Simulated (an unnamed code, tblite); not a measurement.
Isomers of K$_{3}$Sn$_{3}$I$_{9}$ (singlet), found by a short tight-binding search and relaxed with r2SCAN-D4/def2-SVP, loosely relaxed in the unnamed code.

In the def2 sets I, Sn take a core potential, while STO-3G treats all electrons; there is no spin–orbit coupling. The xTB rows come from tblite. Correlated methods freeze 63 core orbitals; core or outer-core shells of K, Sn, I are correlated, in sets that lack core-valence functions. Single mean-field runs in def2-TZVP are fitted with def2-universal-jkfit.

A: The geometry of the charge 0 singlet is only loosely relaxed.

Other spin states weren't relaxed.

A:

```xyz
15

K     2.784    0.478    0.282
K    -1.993    2.015   -0.849
K    -3.725   -1.227   -3.127
Sn   -1.315   -2.018    1.265
Sn    1.319   -0.766    4.205
Sn    1.232    1.274   -3.624
I     1.214    3.238   -1.439
I    -3.918   -0.841    0.337
I    -2.780    1.752   -4.083
I     3.947    0.468   -3.042
I    -2.004   -2.703    3.925
I     0.072   -0.873   -1.933
I    -0.421    0.750    2.204
I     3.494    1.048    3.773
I     2.093   -2.595    2.105
```

B:

```xyz
15

K     0.444   -2.969   -3.144
K    -1.977    3.037   -0.855
K     2.742    0.554   -1.165
Sn   -2.205   -1.045   -0.320
Sn    1.599    3.388    2.463
Sn    0.465   -1.223    3.231
I    -2.091   -2.379    3.258
I     1.474    3.977   -0.376
I    -0.600    0.385   -2.495
I    -4.516    0.729   -0.633
I     3.539   -1.886   -3.254
I     1.273   -2.175    0.651
I    -0.761    1.551    2.338
I     3.518    1.309    2.323
I    -2.906   -3.253   -2.022
```

C:

Cartesian coordinates in Å:
```
K -2.771 1.883 1.234
K 1.533 3.103 -0.876
K -1.582 0.043 -3.201
Sn 2.374 -1.534 -1.160
Sn 1.324 0.089 2.752
Sn -1.423 -2.611 0.701
I 1.711 -3.052 1.725
I -3.772 -1.158 -0.532
I 0.005 -0.008 0.005
I 0.434 2.977 2.609
I -1.790 3.193 -1.805
I 2.043 0.491 -3.383
I -0.169 -3.194 -2.192
I -1.666 -0.879 3.389
I 3.750 0.658 0.733
```

D:

Cartesian coordinates in Å:
```
K 1.969 0.462 -3.222
K -4.325 -1.087 -1.419
K -0.911 -3.755 0.187
Sn 2.926 2.957 0.138
Sn -0.896 1.214 0.092
Sn 1.248 -0.652 3.088
I 1.817 -3.440 2.515
I -4.164 -4.122 -0.218
I 2.594 -0.053 0.398
I -3.611 2.143 -0.199
I 0.426 2.747 2.461
I -0.907 -1.138 -2.281
I -1.561 -0.975 2.317
I 0.690 3.407 -1.735
I 4.706 2.292 -2.123
```

Q: Estimate which lies lowest at each level, and how far above it the others are (kcal/mol).

A: 
| level | A | B | C | D |
| --- | --- | --- | --- | --- |
| GFN1-xTB | 26.2 | 31.7 | 0.0 | 29.0 |
| GFN2-xTB | 6.2 | 0.0 | 16.2 | 17.0 |
| HF/STO-3G | 1.1 | 0.0 | 61.3 | 48.6 |
| HF/def2-SVP | 0.0 | 3.9 | 22.5 | 19.6 |
| PBE-D4/def2-SVP | 6.9 | 13.2 | 0.0 | 12.5 |
| PBE-D4/def2-TZVP | 5.6 | 11.5 | 0.0 | 10.7 |
| r2SCAN-D4/def2-TZVP | 0.0 | 5.5 | 0.5 | 8.3 |
| B97M-V/def2-TZVP | 0.0 | 5.5 | 1.1 | 9.9 |
| PBE0-D4/def2-SVP | 4.7 | 11.0 | 0.0 | 12.5 |
| PBE0-D4/def2-TZVP | 3.2 | 9.2 | 0.0 | 10.4 |
| RPA@PBE/def2-SVP | 0.0 | 6.6 | 4.0 | 14.6 |
| MP2/def2-SVP | 0.0 | 6.4 | 0.8 | 12.4 |
Point groups (tolerance 0.1 Å): A not assigned, B not assigned, C not assigned, D not assigned. Lower isomers may exist. From def2-SVP to def2-TZVP the PBE0 values move by up to 2.0 kcal/mol, so results in the small set are rough.

Cost: timed runs behind this (inputs of 15 atoms), on 2 threads of AMD EPYC 7R13, plus one NVIDIA H100 GPU. For example: PBE-D4/def2-SVP single point in the unnamed code (4 runs), 3.9 to 4.8 s each on one NVIDIA H100 GPU, with 2 threads; r2SCAN-D4/def2-TZVP single point in the unnamed code (4 runs), 7 to 8.6 s each on one NVIDIA H100 GPU, with 2 threads; PBE0-D4/def2-TZVP single point in the unnamed code (4 runs), 6.5 to 8.6 s each on one NVIDIA H100 GPU, with 2 threads; PBE-D4/def2-TZVP single point in the unnamed code (4 runs), 7.5 to 9 s each on one NVIDIA H100 GPU, with 2 threads; B97M-V/def2-TZVP single point in the unnamed code (4 runs), 9.5 to 13 s each on one NVIDIA H100 GPU, with 2 threads. The hosts and some GPUs were shared with other jobs. The unnamed code was a development build.
